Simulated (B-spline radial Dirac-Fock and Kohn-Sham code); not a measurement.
Magnetic form factor of the 5d shell of Np¹⁸⁺

System: neptunium as Np¹⁸⁺, 1s2 2s2 2p6 3s2 3p6 3d10 4s2 4p6 4d10 4f14 5s2 5p6 5d7.

Model: Dirac-Fock orbitals of the configuration average with a finite nucleus. Program: a B-spline atomic structure program. ⟨j_K⟩ is the integral of the 5d radial density with the spherical Bessel function j_K(4πsr), s = sin θ/λ.

```
s (Å⁻¹)     ⟨j0⟩     ⟨j2⟩    ⟨j4⟩
      0   1.0000   0.0000  0.0000
   0.04   0.9917   0.0033  0.0000
   0.05   0.9871   0.0052  0.0000
   0.06   0.9814   0.0074  0.0000
   0.07   0.9748   0.0100  0.0000
   0.09   0.9587   0.0164  0.0001
   0.12   0.9275   0.0286  0.0003
   0.15   0.8887   0.0436  0.0007
   0.18   0.8431   0.0608  0.0014
   0.23   0.7550   0.0931  0.0035
   0.29   0.6354   0.1342  0.0083
   0.36   0.4888   0.1793  0.0175
   0.45   0.3099   0.2229  0.0355
   0.57   0.1215   0.2435  0.0674
   0.71  -0.0022   0.2135  0.1052
   0.89  -0.0351   0.1282  0.1325
   1.12   0.0103   0.0298  0.1174
   1.41   0.0493  -0.0111  0.0568
```

Radial moments of the shell: ⟨r²⟩ = 0.7051, ⟨r⁴⟩ = 0.7029, ⟨r⁶⟩ = 0.9183 in powers of bohr.

Values without a named source are computed, but for edge energies of neutral atoms, which are taken from tables.
